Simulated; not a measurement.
Task: Am88+, configuration [He] 2s2 2p3. All-electron calculation, scalar-relativistic Kohn-Sham, SCAN, spin-polarised, spherical densities, finite nucleus; open shells are filled with parallel spins first (spin-orbit coupling, left out, can overturn this in heavy ions); meta-GGA in the generalised Kohn-Sham scheme; Fermi nuclear charge, rms radius 5.9048 fm. Program: a radial shooting solver on a logarithmic mesh with Libxc functionals. Some entries of the table are withheld. Estimate them.

orbital  occ.  eigenvalue (eV)  r(max) (bohr)  <r^2> (bohr^2)
1s up       1              (1)       0.007655       0.0002379
1s down     1              (2)       0.007652       0.0002375
2s up       1        -33749.76        0.04527        0.003375
2s down     1        -33578.83        0.04533        0.003389
2p up       3        -29590.21        0.03873        0.003003

Result: 
(1) 1s up eigenvalue (eV): -136558.4
(2) 1s down eigenvalue (eV): -136456.6

Run time: the run behind this took 0.08 s of wall time on one thread (processor not recorded).
